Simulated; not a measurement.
Task: Name a neutral molecule of C, N, O and H with size of the dipole moment (ωB97M-V/def2-TZVPP) between 1.10 and 1.40 D and HOMO–LUMO gap (PBE0/def2-TZVPP) between 5.95 and 6.25 eV (PBE0-D4/def2-TZVP geometry).

Result: `Oc1cccnc1` (1.29 D, 6.11 eV); `Oc1ccccn1` (1.24 D, 6.15 eV). Other molecules can fit too; these were computed, each in one conformer that needn't be the lowest.

Wall-clock times of runs on species here: PBE0-D4/def2-TZVP vibrational analysis (2 runs), 4.4 to 4.6 min each. They ran on 4 threads of Arm Neoverse V1 or Intel Xeon. Shared hosts; development build.
